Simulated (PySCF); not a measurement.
**NMR data sheet: (CF3)3COH**

```yaml
Formula: C4HF9O
SMILES: OC(C(F)(F)F)(C(F)(F)F)C(F)(F)F
InChI: InChI=1S/C4HF9O/c5-2(6,7)1(14,3(8,9)10)4(11,12)13/h14H
Point_group_of_the_computed_structure: C1
Degrees_of_unsaturation: 0
Carbon_signals: 2
Proton_signals: 1
```

Atom-mapped SMILES (the numbers label the heavy atoms): `[OH:1][C:2]([C:3]([F:4])([F:5])[F:6])([C:7]([F:8])([F:9])[F:10])[C:11]([F:12])([F:13])[F:14]`. Hydrogens are named by the atom that carries them.

All values are calculated (PySCF): structure optimised with PBE0-D3(BJ)/def2-SVP, shieldings: GIAO B3LYP/pcSseg-2, J couplings at B3LYP/pcJ-1 (spin–dipole term only in couplings to heteroatoms). No relativistic terms, averaged over atoms made equivalent by symmetry, fast rotation or ring inversion, single conformer, gas phase.

Shifts are taken against calculated references (same method and geometry level): ¹H and ¹³C against TMS; CFCl3 for ¹⁹F; ¹⁷O against H2O.

```tsv
carbon	δC, type	δH (multiplicity, J in Hz)	HMBC from (abs. J ≥ 3 Hz)	span of the C tensor (ppm)
C2	83.3, C	–	–	20
C3/C7/C11	132.3, C	–	–	15
```

Other nuclei:
```
                         atoms  nucleus                    environment  δ (ppm)  σ (ppm)
                         H(O1)       ¹H  hydrogen on an alcohol oxygen     2.40    28.98
F4/F5/F6/F8/F9/F10/F12/F13/F14      ¹⁹F        fluorine of a CF3 group    -86.8    256.6
                            O1      ¹⁷O                 alcohol oxygen     43.8    282.1
```

Selected couplings (Hz, signed; the shortest-range and largest first, 30 at most; isotopes ¹³C, ¹⁹F): ¹J(C3,F4) -355.4, ²J(C2,F4) 31.3.

- Carbon types of the structure: 4 × C, leaving 1 H on heteroatoms.
- δC 132.3: CF3 carbon; 3 electronegative neighbours deshield it.
- δC 83.3: fully substituted sp3 carbon bonded to O; pulled downfield by the heteroatom.
- δH 2.40: hydrogen on an alcohol oxygen; exchangeable, gas-phase position.

The OH or NH signal is concentration- and solvent-dependent in practice; the value given is the gas-phase one. Common functionals overestimate the size of one-bond C–F couplings by tens of Hz; these are unscaled. Shifts are as computed. Against solution values, carbons near 30 ppm lie about +3 ppm off and those near 130 ppm about +8 ppm. Of 1211 compounds with measured shifts, 218 miss one by over three times the rms of a fit or turn the order of signals round; such compounds aren't used in these exercises. Unscaled 19F shifts against computed CFCl3 carry errors that often reach 10 to 50 ppm. Experimental scales use liquid or dissolved standards, which lie at an offset from isolated H2O (liquid H2O: subtract about 36 ppm).

Wall times with 15 atoms in the input: B3LYP/pcSseg-2 NMR shielding, 79 s; B3LYP/pcJ-1 indirect spin-spin coupling, 2.1 min. They ran on 2 threads of Intel Xeon 6975P-C. Each time covers all that its run computed. The hosts were shared with other jobs, which can slow a run.
